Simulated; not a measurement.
trans-V(NH3)2(ox)2 (C₄H₆N₂O₈V). Charge 0, multiplicity 2. Geometry r2SCAN-D4/def2-SVP, basis def2-TZVP.

```csv
run,HOMO (eV),LUMO (eV)
A,-5.52,-5.16
B,-6.25,-5.31
C,-10.18,-2.52
D,-7.79,-4.53
```

Single mean-field runs in def2-TZVP are fitted with def2-universal-jkfit.

HOMO and LUMO are taken over both spins.

Task: The runs used PBE, PBE0, r2SCAN, ωB97X-V. Estimate which is which.

Result: A PBE (0 % exact exchange); B r2SCAN (0 % exact exchange); C ωB97X-V (range-separated); D PBE0 (25 % exact exchange). Exact exchange lowers occupied and raises empty levels; among semilocal functionals meta-GGAs tend to open the gap a little, and such runs are hard to tell apart. The gap grows from 0.36 eV (PBE) to 7.66 eV (ωB97X-V).

Time and hardware: 4 timed runs behind this took 23 to 26 s of wall time each, on one NVIDIA H100 GPU, with 2 threads of AMD EPYC 7R13. Shared hosts and GPUs; development build.
